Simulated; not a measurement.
Reactions of F₂H₄OSSi₂, SMILES `F[SiH](F)O[SiH2]S`.

Computed with an electronic-structure code on PBE0-D4/def2-TZVP structures; ΔE is electronic, products minus reactants. CCSD(T)/CBS is the MP2 limit (def2-TZVPP, def2-QZVPP) plus CCSD(T) − MP2 in def2-TZVPP, frozen cores. This one scheme is used for every species. DFT in def2-TZVPP. For Se outer-core shells are correlated without core-valence functions, which leaves a few kJ/mol of doubt a bond. Scalar relativity is left out up to krypton. Each species was taken in one conformer, which may not be the lowest.

| reaction | CCSD(T)/CBS(def2) (eV) |
| --- | --- |
| `F[SiH](F)O[SiH2]S` + NH₃ → `N[SiH](F)F` + `O[SiH2]S` | 0.64 |
| `F[SiH](F)O[SiH2]S` + HCl → `S[SiH2]Cl` + `O[SiH](F)F` | ? |
| `F[SiH](F)O[SiH2]S` + `N[SiH](O)O` → `O[SiH](O)N[SiH](F)F` + `O[SiH2]S` | 0.52 |
| `F[SiH](F)O[SiH2]S` + `O[SiH2]F` → `F[SiH2]O[SiH](F)F` + `O[SiH2]S` | -0.02 |
| `F[SiH](F)O[SiH2]S` + `C[SeH]` → `C[Se][SiH2]S` + `O[SiH](F)F` | 0.42 |

(1) Fill in the missing values. (Estimate.)

Largest T1 diagnostic: 0.012, for `F[SiH2]O[SiH](F)F`.

Results:

(1) The program gave: `F[SiH](F)O[SiH2]S` + HCl → `S[SiH2]Cl` + `O[SiH](F)F`: +0.16 eV.

Wall-clock times of runs on species here: PBE0-D4/def2-TZVP vibrational analysis (10 runs), 1.5 s to 2.3 min each. They ran on 2 to 4 threads of various AMD EPYC and Arm Neoverse processors (where recorded). Some shared hosts; development build.
